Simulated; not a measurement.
Input:

```yaml
crystal:
  periodic: [false, false, false]
  atoms:
    - { symbol: Zr, position_ang: [0.0, 0.0, 0.0] }
    - { symbol: Cl, position_ang: [0.0, 0.0, 2.87] }
    - { symbol: Cl, position_ang: [2.3764, 0.0, -0.8392] }
    - { symbol: Cl, position_ang: [-1.1869, 2.0563, -0.8392] }
    - { symbol: "N", position_ang: [-1.0409, -1.8034, -0.7359] }
    - { symbol: H, position_ang: [-1.5759, -2.4197, -0.0595] }
    - { symbol: H, position_ang: [-1.0055, -2.0526, -1.7656] }
    - { symbol: "N", position_ang: [1.3164, 1.9852, 0.7915] }
    - { symbol: H, position_ang: [2.1729, 1.8447, 1.3999] }
    - { symbol: H, position_ang: [1.0157, 2.964, 0.5173] }
    - { symbol: H, position_ang: [0.8964, 1.3518, 2.0511] }
basis:
  gaussian: { orbitals: def2-SVP }
hamiltonian:
  xc: revpbe
relax:
  f_tol: 0.15
  max_steps: 25
  restrain:
    - { distance: [0, 7], at: 2.21, k: 30.0 }
    - { distance: [10, 1], at: 1.37, k: 30.0 }
    - { distance: [0, 1], at: 3.72, k: 30.0 }
    - { distance: [10, 7], at: 2.26, k: 30.0 }
```

Launched with:

```bash
$ dft run input.yaml --threads 4 --pin off --max-ram 5120MiB --backend cpu --events-out ev --progress --plain --runs-dir out
```

Hardware: 4 threads of Arm Neoverse V2 (shared host).

Roughly how long does this run take, and how much memory?

48 s, with a peak of 0.22 GiB, for 24 ionic steps.
